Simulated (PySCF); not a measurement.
# Splitting trees

Atom-mapped SMILES (the numbers label the heavy atoms): `[CH3:1]/[C:2]([F:3])=[C:4](\[CH:5]=[CH:6]\[C:7]([F:8])([F:9])[F:10])[CH:11]([F:12])[F:13]`; H(Xn) means a hydrogen on atom n.

Computational details: PBE0-D3(BJ)/def2-SVP structure, J: B3LYP/pcJ-1 (spin–dipole term only in couplings to heteroatoms), GIAO PBE0/pcSseg-1 shieldings, in PySCF 2.14 (non-relativistic Hamiltonian, one computed conformer, one averaged value for each set of equivalent atoms, gas phase).

References, each an isolated molecule treated in the same way: 13C (σref 184.41) and 1H (σref 31.27) vs TMS; 19F (σref 177.25) against CFCl3.

Spectrometer: 400 MHz for 1H. First-order analysis; couplings under 1 Hz (under 4 Hz in carbon signals) are ignored, and nearly equal couplings are merged; the smaller ones broaden or split the lines further.

(1) What pattern does C7 show in the proton-coupled 13C spectrum?

(2) What pattern does H(C11) show (1H)?

(3) What pattern does H(C1) show (1H)?

(4) What pattern does F8/F9/F10 show (19F)?

Results:

(1) A quartet of doublets at δ 128.1: 332.9 Hz to F8/F9/F10 (3 × 19F, 1 bond away), 8.1 Hz to H(C5) (1 × 1H, 3 bonds away). Lines in Hz from the centre (relative intensity): +503.4 (1), +495.3 (1), +170.5 (3), +162.4 (3), -162.4 (3), -170.5 (3), -495.3 (1), -503.4 (1). The outer lines are 1006.8 Hz apart, the sum of the couplings kept, or 10.010 ppm at this field.

(2) A triplet of doublets of doublets at δ 6.81: 61.1 Hz to F12/F13 (2 × 19F, 2 bonds away), 1.8 Hz to H(C5) (1 × 1H, 4 bonds away), 1.7 Hz to F3 (1 × 19F, 4 bonds away). Lines in Hz from the centre (relative intensity): +62.9 (1), +61.1 (1), +61.0 (1), +59.4 (1), +1.8 (2), +0.1 (2), -0.1 (2), -1.8 (2), -59.4 (1), -61.0 (1), -61.1 (1), -62.9 (1). The outer lines are 125.7 Hz apart, the sum of the couplings kept, or 0.314 ppm at this field.

(3) A doublet of triplets at δ 2.19: 19.1 Hz to F3 (1 × 19F, 3 bonds away), 3.3 Hz to F12/F13 (2 × 19F, 5 bonds away). Lines in Hz from the centre (relative intensity): +12.8 (1), +9.6 (2), +6.2 (1), -6.2 (1), -9.6 (2), -12.8 (1). The outer lines are 25.7 Hz apart, the sum of the couplings kept, or 0.064 ppm at this field.

(4) A doublet of doublets at δ -81.6: 6.7 Hz to H(C6) (1 × 1H, 3 bonds away), 2.0 Hz to H(C5) (1 × 1H, 4 bonds away). Lines in Hz from the centre (relative intensity): +4.3 (1), +2.4 (1), -2.4 (1), -4.3 (1). The outer lines are 8.7 Hz apart, the sum of the couplings kept, or 0.023 ppm at this field.

Unscaled 3J(H,H) at this level run about 10 % above measured values.

Wall time of the runs with 19 atoms in the input: PBE0/pcSseg-1 NMR shielding, 30 s; B3LYP/pcJ-1 indirect spin-spin coupling, 2.3 min. They ran on 2 threads of AMD EPYC 7B13. The times give a sense of scale, and aren't a controlled comparison. The hosts were shared with other jobs.
